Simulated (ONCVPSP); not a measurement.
**Be ONCV: all-electron and pseudo phase curves**

ONCVPSP 4.0.1 input, shortened (lines: element, Z, core and valence counts, functional; n l f; lmax; l rc ep ncon nbas qcut; lloc lpopt rc5 dvloc0; l nproj debl; icmod fcfact rcfact), PBE, scalar-relativistic:

```
  Be 4.00    0    3        4      upf
    1    0    2.00
    2    0    1.00
    2    1    1.00
    2
    0    0.65    0.00    5    9   22.70
    1    3.25    0.00    4    7    5.10
    2    2.85    0.14    3    6    3.70
    4    5    0.50    4.00
    0    2    3.80
    1    1    2.50
    2    3    2.30
    0    0.00    0.00
```

The phase is arctan(r·R′/R) of the radial function R(r), unwrapped; energies in Ha, scanned from -5 to 5 Ha. A pole is an energy at which the radial function vanishes at the test radius. The pseudo phase is shifted by a multiple of π to meet the all-electron one at the reference energy, and phase errors are pseudo minus all-electron; the curves can meet again beyond the range given. Levels narrower than the energy grid can be missing from the lists of poles.

Task: For each channel, where are the poles, and over which energies does the pseudopotential scatter like the atom?

Result:

```tsv
channel	radius (bohr)	reference energy (Ha)	poles, all-electron	poles, pseudo	unbroken range about the reference energy with phases within 0.05 rad	phase error 1 Ha above the reference energy (rad)
s	0.66	-0.23	-1.43	-1.43	the whole range	+0.000
p	3.30	-0.09	0.13, 1.59, 4.04	0.13, 1.43, 2.54	below 0.4	+0.047
d	2.89	0.14	1.30, 3.95	1.30, 3.95	the whole range	-0.000
```

Phases in the d channel:

| E (Ha) | all-electron | pseudo |
| --- | --- | --- |
| -4.96 | 1.449 | 1.449 |
| -4.48 | 1.442 | 1.442 |
| -4.00 | 1.434 | 1.434 |
| -3.52 | 1.424 | 1.424 |
| -3.04 | 1.412 | 1.412 |
| -2.56 | 1.396 | 1.396 |
| -2.08 | 1.375 | 1.375 |
| -1.60 | 1.344 | 1.344 |
| -1.12 | 1.296 | 1.296 |
| -0.64 | 1.203 | 1.203 |
| -0.16 | 0.946 | 0.946 |
| 0.32 | -0.380 | -0.380 |
| 0.80 | -1.338 | -1.338 |
| 1.28 | -1.565 | -1.565 |
| 1.76 | -1.744 | -1.744 |
| 2.24 | -2.515 | -2.515 |
| 2.72 | -4.388 | -4.388 |
| 3.20 | -4.597 | -4.597 |
| 3.68 | -4.678 | -4.678 |
| 4.16 | -4.737 | -4.737 |
| 4.64 | -4.805 | -4.805 |

Run time: the ONCVPSP run behind this took 5.4 s of wall time on one thread (processor not recorded).
